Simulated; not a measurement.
Reactions of CH$_{6}$GeSSi, SMILES `[SiH3][C](=S)[GeH3]`.

Gas-phase electronic energies from the program, PBE0-D4/def2-TZVP geometries. CCSD(T)/CBS adds triple-zeta CCSD(T) − MP2 to the extrapolated MP2 energy (def2 sets, frozen cores). Double bonds are as drawn, so ΔE can hold a change between cis and trans. For Ge outer-core shells are correlated without core-valence functions, which leaves a few kJ/mol of doubt a bond. Scalar relativity is left out up to krypton. Each species was taken in one conformer, which may not be the lowest.

Order these by ΔE at CCSD(T)/CBS, lowest first. (Best estimate.)
A. `[SiH3][C](=S)[GeH3]` + `NC1O[SiH2]O1` → `[GeH3][CH]1O[SiH2]O1` + `NC([SiH3])=S`
B. `[SiH3][C](=S)[GeH3]` + `O[SiH2]S[SiH3]` → `O[SiH2]S[SiH2][SiH3]` + `S=[CH][GeH3]`
C. `[SiH3][C](=S)[GeH3]` + `C/N=C\N` → `C/N=C/N[SiH3]` + `S=[CH][GeH3]`
D. `[SiH3][C](=S)[GeH3]` + `[NH2][Zn][OH]` → `[NH2][Zn][O][SiH3]` + `S=[CH][GeH3]`
E. `[SiH3][C](=S)[GeH3]` + `OC#C[SiH3]` → `[SiH3]C#C[O][GeH3]` + `[SiH3]C=S`

D (-26.1 kcal/mol), C (-15.2 kcal/mol), E (-12.1 kcal/mol), A (-4.5 kcal/mol), B (-0.4 kcal/mol).

Largest T1 diagnostic: 0.018, for `NC([SiH3])=S`.

Wall-clock times of runs on species here (6 to 13 atoms): PBE0-D4/def2-TZVP relaxation (14 runs), 19 s to 2.4 min each; PBE0-D4/def2-TZVP vibrational analysis (7 runs), 59 s to 2.5 min each. They ran on 2 to 4 threads of various Arm Neoverse and Intel Xeon processors (where recorded). Some hosts were shared, and the program was a development build.
